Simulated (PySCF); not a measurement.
# Orbital picture of FrB

PBE at R = 3.141 Å; basis Fr cc-pVTZ-X2C, B cc-pVTZ-DK; spin-free X2C with a Gaussian nucleus; PySCF 2.14. State: triplet, unpaired electrons σ ↑, π ↑. Only the outer orbitals are listed, counted within each symmetry.

```tsv
spin	orbital	occ.	ε (eV)	on Fr (%)	main shells (%)
α	15σ	1	-28.28	99	99 Fr s
α	9π	1	-12.42	100	100 Fr p
α	9π	1	-12.39	100	100 Fr p
α	16σ	1	-12.38	95	96 Fr p
α	17σ	1	-7.81	6	94 B s
α	18σ	1	-2.69	36	63 B p, 29 Fr s
α	10π	1	-2.51	14	86 B p, 10 Fr d
α	10π	0	-2.15	17	82 B p, 13 Fr d
α	19σ	0	-1.71	79	65 Fr s, 21 B p
α	11π	0	-0.63	100	78 Fr p, 22 Fr d
β	15σ	1	-28.24	99	99 Fr s
β	9π	1	-12.38	100	100 Fr p
β	9π	1	-12.32	100	100 Fr p
β	16σ	1	-12.21	98	98 Fr p
β	17σ	1	-6.37	9	90 B s
β	18σ	0	-1.73	86	80 Fr s, 12 B p
β	10π	0	-1.68	19	80 B p, 14 Fr d
β	10π	0	-0.85	35	65 B p, 26 Fr d
```

Task: Which are the highest filled and the lowest empty level, where do they sit, and how wide is the gap?

Result: Highest filled α 10π at -2.51 eV (in %: 86 B p, 10 Fr d); lowest empty α 10π at -2.15 eV (in %: 82 B p, 13 Fr d); the gap at PBE is 0.36 eV. Both belong to one degenerate shell, split only by its one-sided filling, so this is no excitation gap.

```
bond order (Mayer)                              : 0.91
⟨S²⟩                                            : 2.003
charge on Fr (Mulliken, basis-dependent)        : 0.43
charge on Fr (Löwdin, basis-dependent)          : 0.18
dipole moment (positive dipole means Fr(−)B(+)) : -6.54 D
polarisability along the bond                   : 288.7 bohr³
polarisability across the bond                  : 114.4 bohr³
```

Spin–orbit coupling is left out, which matters for elements this heavy, above all for dissociation energies. The state was picked by a PBE0 search and need not be the measured ground state.
